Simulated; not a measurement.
Po II, 83 electrons, occupied as [Xe] 4f14 5d10 6s1.5 6p3.5 (fractional occupations, a model configuration).

Calculated with a radial shooting solver on a logarithmic mesh with Libxc functionals: scalar-relativistic Kohn-Sham, BLYP, spin-polarised, spherical densities, finite nucleus; open shells are filled with parallel spins first (spin-orbit coupling, left out, can overturn this in heavy ions); Fermi nuclear charge, rms radius 5.5628 fm.

Energy parts (hartree):
total: -22186.0307
kinetic: 25235.8410
electron-nucleus: -55477.7938
Hartree: 8459.4566
exchange-correlation: -403.5346

Orbitals (lengths in bohr, moments of r in powers of bohr; r(max) is where P^2 peaks):
orbital,occ.,eigenvalue (hartree),r(max)
1s up,1,-3426.075,0.009481
1s down,1,-3426.072,0.009481
2s up,1,-618.6890,0.05526
2s down,1,-618.6880,0.05526
2p up,3,-528.0439,0.04622
2p down,3,-528.0424,0.04622
3s up,1,-150.4079,0.1559
3s down,1,-150.4065,0.1559
3p up,3,-124.5887,0.1565
3p down,3,-124.5872,0.1565
3d up,5,-98.99171,0.1275
3d down,5,-98.99032,0.1275
4s up,1,-35.22588,0.3496
4s down,1,-35.22355,0.3496
4p up,3,-26.76413,0.3696
4p down,3,-26.76163,0.3696
4d up,5,-17.19863,0.3748
4d down,5,-17.19581,0.3748
4f up,7,-6.69750,0.3345
4f down,7,-6.69435,0.3345
5s up,1,-6.64941,0.7527
5s down,1,-6.64306,0.7528
5p up,3,-4.23757,0.8390
5p down,3,-4.23077,0.8392
5d up,5,-1.55705,0.9976
5d down,5,-1.54136,0.9962
6s up,1,-0.95396,1.778
6s down,0.5,-0.89661,1.761
6p up,3,-0.50843,2.220
6p down,0.5,-0.45043,2.223

The highest occupied level is 6p down at -12.257 eV. The electron density at the nucleus is 3.489e+06 e/bohr^3 (large components only). The spin density at the nucleus is 199.4 e/bohr^3 (1s -0.4, 2s 0.5, 3s 0.4, 4s 0.2, 5s 0.8, 6s 197.9).

The calculation behind this needed 0.29 s (wall time) on one thread (processor not recorded).
